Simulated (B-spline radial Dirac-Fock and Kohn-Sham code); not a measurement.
## Bh⁶³⁺: scattering cross sections and density moments

System: the Bh⁶³⁺ ion in the configuration [Kr] 4d8 (predicted ground configuration).

These are calculated numbers from a radial B-spline solver; the model is Dirac-Fock orbitals of the configuration average with a finite nucleus.

- Sum of ⟨r⟩: 6.450 bohr
- Sum of ⟨r²⟩: 1.445 bohr²
- Sum of ⟨1/r⟩: 923.01 per bohr
- Langevin diamagnetic susceptibility: -1.14 × 10⁻⁶ cm³/mol
- Lamb shielding (α²/3)Σ⟨1/r⟩: 16380 ppm

Coherent scattering is the Thomson cross section weighted by f₀², without anomalous dispersion; incoherent scattering is Klein-Nishina weighted by S. The Lamb formula is the non-relativistic shielding expression. Electron correlation is left out. A dash stands where the photon energy is too low for the impulse approximation behind that column.

```
hν (keV)  coherent (b)  incoherent (b)  incoherent per electron (b)
       1          1286               –                            –
       2          1280               –                            –
  8.0478          1168               –                            –
 17.4793         864.4               –                            –
      20         785.4               –                            –
      30         541.6           7.103                        0.161
      50         302.8           10.57                        0.240
     200         36.78           14.37                        0.326
```
